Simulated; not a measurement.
Results of a calculation; reference values are marked as such.
Es XLIII, 57 electrons, occupied as [Kr] 4d10 4f11. Code: a radial shooting solver on a logarithmic mesh with Libxc functionals. Model: Dirac Kohn-Sham, BLYP, spin-unpolarised, spherical densities, finite nucleus; open shells fill j = l - 1/2 first; Fermi nuclear charge, rms radius 5.85 fm (estimated from 0.836 A^(1/3) + 0.57 fm). Some entries of the table are withheld. Estimate them.

| orbital | occ. | eigenvalue (eV) | <r> (bohr) |
|---|---|---|---|
| 1s1/2 | 2 | -140235.6 | (1) |
| 2s1/2 | 2 | -28251.09 | 0.05030 |
| 2p1/2 | 2 | -27410.21 | 0.04022 |
| 2p3/2 | 4 | -21854.35 | 0.05145 |
| 3s1/2 | 2 | (2) | 0.1311 |
| 3p1/2 | 2 | -8064.551 | 0.1225 |
| 3p3/2 | 4 | -6751.573 | 0.1424 |
| 3d3/2 | 4 | -6135.658 | 0.1221 |
| 3d5/2 | 6 | -5880.560 | 0.1279 |
| 4s1/2 | 2 | -3315.721 | (3) |
| 4p1/2 | 2 | (4) | 0.2742 |
| 4p3/2 | 4 | (5) | 0.3089 |
| 4d3/2 | 4 | -2470.245 | 0.2998 |
| 4d5/2 | 6 | -2400.533 | 0.3093 |
| 4f5/2 | 6 | -2030.391 | (6) |
| 4f7/2 | 5 | -2009.967 | (7) |

Answer. 
(1) 1s1/2 <r> (bohr): 0.01220
(2) 3s1/2 eigenvalue (eV): -8456.093
(3) 4s1/2 <r> (bohr): 0.2780
(4) 4p1/2 eigenvalue (eV): -3133.573
(5) 4p3/2 eigenvalue (eV): -2757.372
(6) 4f5/2 <r> (bohr): 0.2858
(7) 4f7/2 <r> (bohr): 0.2901

The calculation behind this took 0.1 s on one thread (processor not recorded).
